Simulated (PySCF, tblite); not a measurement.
Isomers of C6H10F (doublet state), one GFN2-xTB conformer each. Single-point energies are computed at B3LYP/pcH-1 (PySCF, gas phase, no added dispersion term), electronic only. GFN2-xTB treats the open shell by occupation alone, and not every SCF solution was tested for stability.

Question: Rank them by B3LYP/pcH-1 energy, lowest first (kJ/mol).
A. `[CH3:1][C@@H:2]1[CH2:3][CH2:4][C:5]1[CH2:6][F:7]` (doublet state) with C4–C5–C6–F7 -80°
B. `[CH3:1][CH:2][C@@H:3]([CH3:4])/[CH:5]=[CH:6]/[F:7]` (doublet state) with C1–C2–C3–C4 147°, C2–C3–C5–C6 102°
C. `[CH3:1][CH2:2][C@H:3]([CH3:4])/[C:5]=[CH:6]\[F:7]` (doublet state) with C1–C2–C3–C4 -171°, C2–C3–C5–C6 44°
D. `[CH3:1][C:2]1[CH2:3][CH2:4][C@@H:5]1[CH2:6][F:7]` (doublet state) with C4–C5–C6–F7 74°
E. `[CH3:1][CH2:2][C:3]([CH3:4])/[CH:5]=[CH:6]/[F:7]` (doublet state) with C1–C2–C3–C4 95°, C2–C3–C5–C6 -1°
F. `[CH3:1][CH2:2][C@H:3]([CH3:4])/[CH:5]=[C:6]\[F:7]` (doublet state) with C1–C2–C3–C4 -175°, C2–C3–C5–C6 -122°

Answer: E (0.0), B (72.3), D (84.2), A (85.9), C (118.1), F (124.3).

Neighbours under 21 kJ/mol apart (C[CH][C@@H](C)/C=C/F and C[C]1CC[C@@H]1CF; C[C]1CC[C@@H]1CF and C[C@@H]1CC[C]1CF; CC[C@H](C)/[C]=C\F and CC[C@H](C)/C=[C]\F) can change places with a better method, another conformer or zero-point energy. GFN2-xTB itself gives, in the same order: 0.0, 85.9, 37.9, 37.8, 121.3, 125.2. Both levels put the same isomer lowest; measured from each level's own lowest isomer, the values differ by up to 48.1 kJ/mol (C[C@@H]1CC[C]1CF: 37.8 against 85.9).

What happens when harmonic zero-point energies from GFN2-xTB frequencies are added?

```
              SMILES  ZPE (kJ/mol)  electronic (kJ/mol)  with ZPE (kJ/mol)
      CC[C](C)/C=C/F         371.7                  0.0                0.0
C[CH][C@@H](C)/C=C/F         366.8                 72.3               67.4
    C[C]1CC[C@@H]1CF         373.0                 84.2               85.5
    C[C@@H]1CC[C]1CF         374.2                 85.9               88.3
  CC[C@H](C)/[C]=C\F         371.6                118.1              118.0
  CC[C@H](C)/C=[C]\F         374.9                124.3              127.5
```

The zero-point energies span 8.1 kJ/mol. The order is unchanged.

Wall time of the runs with 17 atoms in the input: PySCF (6 runs), 52 to 75 s each. They ran on one thread of Arm Neoverse V1 or Arm Neoverse V2. The times give a sense of scale. The hosts were shared, so the times are rough.
